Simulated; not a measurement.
Cost and result up the ladder for C₉H₂₈Si₁₃, a nanocrystal cut from zinc blende SiC (hydrogen-capped) (50 atoms). Charge 0, multiplicity 1. Geometry: PBE-D4/def2-SVP.

Cartesian coordinates in Å:
```
Si -0.4605 1.5755 -2.9182
Si -1.2500 -1.4289 -2.7579
Si -1.3125 3.5475 -0.6563
Si 1.6801 2.7264 -0.9766
Si 0.8771 -0.2738 -0.8042
Si 3.0299 0.8734 1.1256
Si 0.0392 1.6788 1.4546
Si 2.2390 -2.1310 1.2870
Si -2.1022 0.5268 -0.4885
Si -2.9013 -2.4919 -0.3344
Si -0.7517 -1.3273 1.6153
Si 0.0995 -3.2820 -0.6549
Si 1.4012 -0.1771 3.5699
C 0.0550 3.0878 -1.8912
C -0.7367 0.1002 -1.7513
C -1.5166 -2.8883 -1.5719
C -1.5566 2.0581 0.4953
C 1.4140 1.2572 0.2003
C 0.6196 -1.7622 0.3619
C 2.7400 -0.5984 2.2908
C -0.1967 0.1914 2.6134
C -2.3528 -0.9685 0.6569
H -1.7328 1.8655 -3.6756
H 0.6146 1.2364 -3.9209
H -0.1728 -1.7626 -3.7601
H -2.5199 -1.1314 -3.5163
H -2.5950 3.8630 -1.3855
H -0.9149 4.7663 0.1389
H 2.7706 2.3950 -1.9650
H 2.1161 3.9349 -0.1856
H 1.9620 -0.6125 -1.7989
H 4.1180 0.5455 0.1334
H 3.4624 2.0866 1.9115
H 0.4519 2.8899 2.2567
H 3.3217 -2.4817 0.2967
H 2.0398 -3.3142 2.2019
H -3.3858 0.8254 -1.2259
H -4.1914 -2.2073 -1.0628
H -3.1336 -3.6630 0.5879
H -0.9656 -2.4980 2.5450
H 1.1865 -3.6298 -1.6415
H -0.0940 -4.4627 0.2644
H 1.8130 1.0232 4.3858
H 1.1931 -1.3353 4.5141
H 0.2224 3.9440 -2.5832
H -1.8089 -3.7806 -2.1705
H -2.3567 2.3053 1.2305
H 3.6930 -0.8207 2.8222
H -0.9988 0.4417 3.3452
H -3.1517 -0.7166 1.3917
```

The program on 2 threads of AMD EPYC 7R13 on a shared host and a share (18 GiB) of an NVIDIA H100 80GB HBM3. Times are rough, and most runs start from the orbitals of an earlier one. r2SCAN0-D4/def2-TZVP serves as the yardstick here, not as an exact answer. Differences are given only for rows in sets of like size (and for xTB, whose basis is part of the method), since another set adds its own error. Binding counts from free atoms at the same level (Si triplet, C triplet, H doublet; other spins of the atoms weren't run), without zero-point energy or a counterpoise term.

B3LYP takes the VWN-RPA correlation. Correlated methods freeze 74 core orbitals. The rows differ in basis, and correlated rows in double-zeta sets carry the largest basis error. Single mean-field runs in def2-SVP, def2-TZVP are fitted with def2-universal-jkfit.

Correlated methods converge slowly with the basis, most of all in double-zeta sets.

```
                          level  functions  binding energy per atom (eV)  difference from r2SCAN0-D4/def2-TZVP (eV)
                   MP2/def2-SVP        500                          3.81                                          –
           r2SCANh-D4/def2-TZVP        928                          4.00                                       0.01
 PBE-D4/def2-TZVP (with forces)        928                          4.03                                       0.04
                 B3LYP-D4/6-31G        306                          3.67                                          –
           r2SCAN0-D4/def2-TZVP        928                          3.98                                       0.00
                      HF/STO-3G        190                          4.03                                          –
                PBE-D4/def2-SVP        500                          4.03                                          –
            r2SCAN-D4/def2-TZVP        928                          4.01                                       0.02
               PBE0-D4/def2-SVP        500                          4.02                                          –
             B3LYP-D4/def2-TZVP        928                          3.98                                      -0.01
PBE0-D4/def2-TZVP (with forces)        928                          4.01                                       0.03
                       HF/6-31G        306                          2.60                                          –
```

**Question.** Estimate how long each takes.

**Answer.** HF/6-31G 7.5 s; HF/STO-3G 9.5 s; B3LYP-D4/6-31G 9.5 s; r2SCANh-D4/def2-TZVP 11 s; B3LYP-D4/def2-TZVP 12 s; PBE-D4/def2-TZVP (with forces) 12 s; r2SCAN-D4/def2-TZVP 12 s; PBE-D4/def2-SVP 12 s; PBE0-D4/def2-SVP 12 s; r2SCAN0-D4/def2-TZVP 13 s; MP2/def2-SVP 14 s; PBE0-D4/def2-TZVP (with forces) 21 s. On shared hardware such times vary by a factor of up to 3.
